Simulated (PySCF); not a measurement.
**Electron correlation in Cf³⁺ (californium, charge +3)**

[Rn] 5f9, one real determinant. Calculation: PySCF 2.14, in cc-pVDZ-X2C (9s8p6d4f1g, 100 functions); the spin-free X2C one-electron Hamiltonian (Gaussian nucleus). Frozen: [Xe] 4f14 5d10; 17 electrons correlated.

```json
{"level": "CCSD", "correlation energy (mhartree)": "-508.28"}
{"level": "(T)", "correlation energy (mhartree)": "-11.14"}
{"level": "CCSD(T)", "correlation energy (mhartree)": "-519.42"}
```

Diagnostics: T1 = 0.0057, D1 = 0.0109, largest double amplitude 0.037.

Question: Is a single reference adequate?

Answer: Yes, within this model without spin-orbit coupling: T1 lies below 0.03 and no double amplitude reaches 0.07.

The reference is one real determinant that mixes LS terms of this configuration.
